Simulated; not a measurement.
Results of a calculation; reference values are marked as such.
Species: Ra67+. Configuration: [Ar] 3d3. Code: a radial shooting solver on a logarithmic mesh with Libxc functionals. Model: scalar-relativistic Kohn-Sham, LDA (Slater exchange, VWN5 correlation), spin-polarised, spherical densities, finite nucleus; open shells are filled with parallel spins first (spin-orbit coupling, left out, can overturn this in heavy ions); Fermi nuclear charge, rms radius 5.7211 fm.

Normalised radial functions P(r) = r R(r), r in bohr:

```
   r/bohr * 3p up (the largest magnitude, 2.81, reaches the edge; | marks zero)
 0.001088                             *
 0.001351                             *
 0.001663                             *
 0.002064                             |*
 0.002562                             |*
 0.003179                             |*
 0.003946                             | *
 0.004897                             | *
 0.006078                             |  *
 0.007543                             |   *
 0.009362                             |     *
  0.01153                             |       *
  0.01431                             |         *
  0.01775                             |           *
  0.02204                             |              *
  0.02735                             |               *
  0.03394                             |                *
  0.04212                             |              *
  0.05228                             |         *
  0.06489                             | *
  0.07989                     *       |
  0.09915          *                  |
   0.1231   *                         |
   0.1527  *                          |
   0.1895       *                     |
   0.2352               *             |
    0.292                       *     |
   0.3624                           * |
   0.4497                             *
```

3p up: eigenvalue -8412.7 eV, 1 radial node at r = 0.0674 bohr, <r> = 0.151 bohr, 90 % of the charge inside 0.225 bohr.

The run behind this took 0.13 s on one thread (processor not recorded).
